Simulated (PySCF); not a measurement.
These 2 structures share the formula C7H7FS. Method: PBE0-D3(BJ)/def2-SVP geometry optimisation, gas phase in PySCF. One conformer each; no zero-point energy, no entropy. No frequencies were run at this level. Point groups hold within 0.08 Å.

**Question.** Rank from lowest to highest electronic energy at this level (kcal/mol).
A. `[CH3:1][S:2][c:3]1[cH:4][cH:5][cH:6][cH:7][c:8]1[F:9]` with C1–S2–C3–C4 -1° (2-fluorothioanisole)
B. `[CH3:1][S:2][c:3]1[cH:4][cH:5][c:6]([F:7])[cH:8][cH:9]1` with C1–S2–C3–C4 2°

**Answer.** B (0.0), A (0.0).

Neighbours under 2.5 kcal/mol apart (CSc1ccc(F)cc1 and CSc1ccccc1F) can change places with a better method, another conformer or zero-point energy.

| SMILES | E (Eh) | E rel (kcal/mol) | dipole (D) | point group | A, B, C (MHz) |
| --- | --- | --- | --- | --- | --- |
| CSc1ccc(F)cc1 | -768.05193 | 0.0 | 1.92 | near Cs | 4143, 745.9, 634.8 |
| CSc1ccccc1F | -768.05186 | 0.0 | 2.45 | Cs | 2338, 1164, 780.9 |

Of two timed runs behind this (PBE0-D3(BJ)/def2-SVP geometry optimisation; inputs of 16 atoms), the shorter took 62 s of wall time and the longer 1.9 min, on one thread of Arm Neoverse V1 (where recorded). Some hosts were shared, so the times are rough.
